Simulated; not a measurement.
`F[SiH2]N[SiH2]Cl` + `CNC(C)C` → `CC(C)N(C)[SiH2]Cl` + `N[SiH2]F`  (ligand exchange at the Si–N bond)

Calculated with an electronic-structure code (gas phase, PBE0-D4/def2-TZVP geometries, no zero-point term in ΔE). CBS: MP2 limit from def2 TZ/QZ plus the TZ coupled-cluster correction, frozen cores. Functionals use def2-TZVPP. HSE06 is defined as in plane-wave codes. Each species was taken in one conformer, which may not be the lowest.

**Question.** Is it downhill or uphill in electronic energy at CCSD(T)/CBS, and by how much? (Estimate.)

**Answer.** Computed: Nearly level: ΔE = -0.5 kJ/mol.

**Question.** What do these levels give: LDA (SPW92), revPBE-D4, r2SCANh-D4, CAM-B3LYP-D4, r2SCAN0, HSE06, LC-ωPBE, RPA@PBE/def2-TZVPP, HF/def2-SVP, SCS-MP2/def2-QZVPP, HF/CBS(def2), MP2/CBS(def2)? (Estimate.)

**Answer.** The program gave: LDA (SPW92) -6.6, revPBE-D4 -4.6, r2SCANh-D4 0.4, CAM-B3LYP-D4 -1.8, r2SCAN0 3.3, HSE06 4.4, LC-ωPBE 2.2, RPA@PBE/def2-TZVPP 0.5, HF/def2-SVP 11.9, SCS-MP2/def2-QZVPP -0.3, HF/CBS(def2) 14.0, MP2/CBS(def2) -3.8 kJ/mol.

Largest T1 diagnostic among the species: 0.011.

In def2-TZVPP, CCSD(T) changes the Hartree–Fock value by −14.2 kJ/mol (the triples alone add −2.3 kJ/mol) and MP2 changes it by −17.4 kJ/mol. Leaving LDA and LC-ωPBE aside and taking each functional with its dispersion term where it has one, the values, not all of them listed here, spread over 7.4 kJ/mol, from BLYP-D4 to B2PLYP. LDA lies −9.6 kJ/mol from PBE without D4.

Wall-clock times of runs on species here (7 to 19 atoms): BLYP-D4/def2-TZVPP single point (4 runs), 1.6 to 2.5 s each on 2 to 4 threads, plus one NVIDIA H100 GPU for one of the runs; PBE0-D4/def2-TZVP vibrational analysis (3 runs), 43 s to 3.5 min each on 2 to 4 threads. The processor wasn't recorded. Some GPUs were shared, and the program was a development build.
